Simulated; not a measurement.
All-electron atom: Fm+ in [Rn] 5f12 7p1 (not the ground configuration).

Calculated with a radial shooting solver on a logarithmic mesh with Libxc functionals: Dirac Kohn-Sham, BLYP, spin-unpolarised, spherical densities, point nucleus; open shells fill j = l - 1/2 first.

Energy parts (hartree):
part                       energy
total                 -34924.3520
kinetic                45302.2106
electron-nucleus      -92498.1116
Hartree                12834.4690
exchange-correlation    -562.9199

Orbitals (lengths in bohr, moments of r in powers of bohr; <r^-3> diverges for s and p1/2):
1s1/2: occ. 2; eigenvalue (hartree) -5239.935; <r^4> 1.230e-07; <r> 0.01196; small-component weight 1.56e-01
2s1/2: occ. 2; eigenvalue (hartree) -1011.172; <r^4> 0.00001595; <r> 0.04936; small-component weight 3.74e-02
2p1/2: occ. 2; eigenvalue (hartree) -976.9639; <r^4> 8.891e-06; <r> 0.03948; small-component weight 3.75e-02
2p3/2: occ. 4; eigenvalue (hartree) -761.6956; <r^4> 0.00001968; <r> 0.05089; <r^-3> 48060; small-component weight 3.05e-02
3s1/2: occ. 2; eigenvalue (hartree) -261.9427; <r^4> 0.0005673; <r> 0.1292; small-component weight 1.30e-02
3p1/2: occ. 2; eigenvalue (hartree) -246.5163; <r^4> 0.0004743; <r> 0.1208; small-component weight 1.29e-02
3p3/2: occ. 4; eigenvalue (hartree) -195.8278; <r^4> 0.0008437; <r> 0.1412; <r^-3> 12370; small-component weight 1.08e-02
3d3/2: occ. 4; eigenvalue (hartree) -172.4768; <r^4> 0.0005221; <r> 0.1211; <r^-3> 2221; small-component weight 1.07e-02
3d5/2: occ. 6; eigenvalue (hartree) -162.7585; <r^4> 0.0006114; <r> 0.1270; <r^-3> 1620; small-component weight 1.03e-02
4s1/2: occ. 2; eigenvalue (hartree) -69.99500; <r^4> 0.01106; <r> 0.2788; small-component weight 4.86e-03
4p1/2: occ. 2; eigenvalue (hartree) -62.90256; <r^4> 0.01105; <r> 0.2759; small-component weight 4.76e-03
4p3/2: occ. 4; eigenvalue (hartree) -49.14192; <r^4> 0.01839; <r> 0.3148; <r^-3> 3418; small-component weight 3.95e-03
4d3/2: occ. 4; eigenvalue (hartree) -38.20469; <r^4> 0.01837; <r> 0.3084; <r^-3> 586.5; small-component weight 3.74e-03
4d5/2: occ. 6; eigenvalue (hartree) -35.76754; <r^4> 0.02100; <r> 0.3195; <r^-3> 414.8; small-component weight 3.55e-03
4f5/2: occ. 6; eigenvalue (hartree) -21.35249; <r^4> 0.01955; <r> 0.3023; <r^-3> 107.6; small-component weight 3.21e-03
4f7/2: occ. 8; eigenvalue (hartree) -20.67564; <r^4> 0.02082; <r> 0.3076; <r^-3> 99.48; small-component weight 3.13e-03
5s1/2: occ. 2; eigenvalue (hartree) -16.26149; <r^4> 0.1803; <r> 0.5666; small-component weight 1.69e-03
5p1/2: occ. 2; eigenvalue (hartree) -13.34757; <r^4> 0.2088; <r> 0.5840; small-component weight 1.58e-03
5p3/2: occ. 4; eigenvalue (hartree) -9.78099; <r^4> 0.3533; <r> 0.6659; <r^-3> 879.9; small-component weight 1.28e-03
5d3/2: occ. 4; eigenvalue (hartree) -5.58422; <r^4> 0.5459; <r> 0.7282; <r^-3> 129.3; small-component weight 1.06e-03
5d5/2: occ. 6; eigenvalue (hartree) -5.05854; <r^4> 0.6373; <r> 0.7563; <r^-3> 89.58; small-component weight 9.91e-04
6s1/2: occ. 2; eigenvalue (hartree) -2.48116; <r^4> 4.496; <r> 1.254; small-component weight 4.05e-04
6p1/2: occ. 2; eigenvalue (hartree) -1.62249; <r^4> 7.428; <r> 1.402; small-component weight 3.21e-04
6p3/2: occ. 4; eigenvalue (hartree) -1.08343; <r^4> 16.12; <r> 1.689; <r^-3> 121.2; small-component weight 2.17e-04
5f5/2: occ. 6; eigenvalue (hartree) -0.49970; <r^4> 5.324; <r> 1.100; <r^-3> 12.12; small-component weight 5.20e-04
5f7/2: occ. 6; eigenvalue (hartree) -0.42780; <r^4> 6.762; <r> 1.146; <r^-3> 10.72; small-component weight 4.89e-04
7p1/2: occ. 1; eigenvalue (hartree) -0.24437; <r^4> 657.8; <r> 4.289; small-component weight 3.08e-05
7p3/2: occ. 0; eigenvalue (hartree) -0.19960; <r^4> 1202; <r> 5.022; <r^-3> 10.91; small-component weight 2.36e-05

The highest occupied level is 7p1/2 at -6.650 eV. Summed over all electrons, <r^2> = 74.15 bohr^2, which gives a Langevin (diamagnetic) susceptibility term of -58.7 x 10^-6 cm^3/mol. The density falls to 0.001 e/bohr^3 at r = 4.60 bohr.

Time and hardware: the calculation behind this took 0.29 s of wall time on one thread (processor not recorded).
